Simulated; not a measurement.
Polarisability of neutral americium, [Rn] 5f7 7s2, at imaginary frequency. All-electron calculation, scalar-relativistic Kohn-Sham, LB94 model potential, spin-unpolarised, spherical densities, finite nucleus; Fermi nuclear charge, rms radius 5.9048 fm. Program: a radial shooting solver on a logarithmic mesh with Libxc functionals. Response by self-consistent Sternheimer equations with the Hartree and adiabatic LDA kernel, the relativistic mass of each level held fixed and spin-orbit coupling left out.

| w (hartree) | alpha1(iw) (bohr^3) |
|---|---|
| 0.00266 | 100.3 |
| 0.0143 | 99.53 |
| 0.0360 | 95.59 |
| 0.0697 | 84.93 |
| 0.118 | 66.91 |
| 0.186 | 46.73 |
| 0.280 | 30.39 |
| 0.413 | 19.50 |
| 0.605 | 12.72 |
| 0.892 | 8.328 |
| 1.35 | 5.233 |
| 2.12 | 2.986 |
| 3.59 | 1.454 |
| 6.94 | 0.5379 |
| 17.5 | 0.1186 |

Static values: alpha1 = 100.3 bohr^3 (14.86 angstrom^3; uncoupled 194.7). Recommended static value: 131 bohr^3 (Schwerdtfeger and Nagle, 2023 table).

Beside tabulated values, note that spin-unpolarised runs miss the spin-polarisation part of the exchange energy of open shells.

Cost: the run behind this needed 2.2 s of wall time on one thread (processor not recorded).
